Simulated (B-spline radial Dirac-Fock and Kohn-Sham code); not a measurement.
# 2p3/2 emission of Pa⁵⁺

System: protactinium as Pa⁵⁺, [Xe] 4f14 5d10 6s2 6p6.

These are calculated numbers from a radial finite-basis atomic code; the model is independent-particle rates on relativistic LDA orbitals of the hole state (multipoles up to L = 3, Coulomb Auger matrix elements, transition energies from Dirac-Fock).

```
        line  multipole  energy (eV)  width (meV)  share (%)
  Lℓ (L3-M1)         E1      11357.6          152       4.47
       L3-M2         E2      11718.7         1.94     0.0571
       L3-M3         E2      12549.1         1.76     0.0518
 Lα2 (L3-M4)         E1      13119.5          262       7.70
 Lα1 (L3-M5)         E1      13286.6         2300       67.6
 Lβ6 (L3-N1)         E1      15338.3         39.0       1.15
Lβ15 (L3-N4)         E1      15978.6         51.7       1.52
 Lβ2 (L3-N5)         E1      16018.6          474       13.9
       L3-N7         E2      16372.7         3.60      0.106
 Lβ7 (L3-O1)         E1      16418.5         9.94      0.292
       L3-O4         E1      16632.8         9.96      0.293
 Lβ5 (L3-O5)         E1      16640.4         91.6       2.69
       L3-P1         E1      16690.0         2.29     0.0674
```

The listed lines hold 99.9 % of the radiative rate. The radiative width is 3.40 eV in the length form and 3.45 eV in the velocity form; the two differ because the transition energies are not eigenvalue differences of the potential that gave the orbitals.
